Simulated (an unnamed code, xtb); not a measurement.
Relative energy of two isomers of C3H2BrF3

Structure a is `C=C(Br)C(F)(F)F`, a singlet and structure b is `FC(F)(F)/C=C\Br`, a singlet. Both are isolated molecules in the gas phase, relaxed with B3LYP-D3(BJ)/def2-SVP.

a (Å):

```xyz
9

C    -1.1654   -0.7138   -2.5185
C    -0.7167   -1.3761   -1.4546
C    -0.3272   -0.6949   -0.1600
Br   -0.5087   -3.2604   -1.4271
F     0.9575   -0.9213    0.1438
F    -0.4980    0.6335   -0.2488
F    -1.0691   -1.1336    0.8652
H    -1.4388   -1.2329   -3.4384
H    -1.2655    0.3727   -2.4790
```

b (Å):

```xyz
9

C    -0.5731   -1.0498   -0.0463
C    -0.1987   -0.7827   -1.4736
C    -0.9545   -0.7591   -2.5726
Br   -2.8093   -1.0606   -2.7221
F    -1.8711   -1.2904    0.1485
F     0.1143   -2.1111    0.4179
F    -0.2318    0.0025    0.7221
H     0.8699   -0.5807   -1.5955
H    -0.4998   -0.5439   -3.5415
```

Runs give these differences E(b) − E(a): GFN2-xTB 0.0 kcal/mol; HF/STO-3G +0.8 kcal/mol (at GFN2-xTB geometries); r2SCAN-D4/def2-SVP +1.8 kcal/mol (at GFN2-xTB geometries).

Question: Estimate E(b) − E(a) at the level CCSD(T)/def2-SVP + ΔMP2/def2-TZVPP.

Answer: Calculated at CCSD(T)/def2-SVP + ΔMP2/def2-TZVPP: E(b) − E(a) = +2.1 kcal/mol, so structure a lies lower.

How the difference moves with the method:

| level | geometry | E(b) − E(a) (kcal/mol) | departure from the last row (kcal/mol) | job, with rough time for the two |
| --- | --- | --- | --- | --- |
| GFN2-xTB | GFN2-xTB | 0.0 | −2.1 | optimisation |
| HF/STO-3G | GFN2-xTB | +0.8 | −1.3 | single point, 1 s |
| r2SCAN-D4/def2-SVP | GFN2-xTB | +1.8 | −0.3 | single point, 6.6 s |
| B3LYP-D3(BJ)/def2-SVP | B3LYP-D3(BJ)/def2-SVP | +1.2 | −0.8 | optimisation, 46 s |
| HF/def2-SVP | B3LYP-D3(BJ)/def2-SVP | +1.8 | −0.3 | part of the CCSD(T) run |
| MP2/def2-SVP | B3LYP-D3(BJ)/def2-SVP | +2.4 | +0.3 | part of the CCSD(T) run |
| CCSD(T)/def2-SVP | B3LYP-D3(BJ)/def2-SVP | +2.4 | +0.4 | single point |
| CCSD(T)/def2-SVP + ΔMP2/def2-TZVPP | B3LYP-D3(BJ)/def2-SVP | +2.1 |  | single point, 74 s |

As drawn, both hold the same kinds of bond in the same numbers.

GFN2-xTB finds them nearly level. The largest departure from CCSD(T)/def2-SVP + ΔMP2/def2-TZVPP is that of GFN2-xTB, 2.1 kcal/mol. A small imaginary or near-zero mode remains, so no thermal terms are given. The last row adds to CCSD(T) the change of the MP2 difference between the two basis sets, here −0.4 kcal/mol.

The correlated steps freeze 15 core orbitals; the filled d shell of Br is correlated, in a basis made for valence electrons. Programs: unnamed code, xtb 6.7.1; the last row on 2 threads of Intel(R) Xeon(R) Platinum 8375C CPU @ 2.90GHz (Ice Lake) on a shared host.
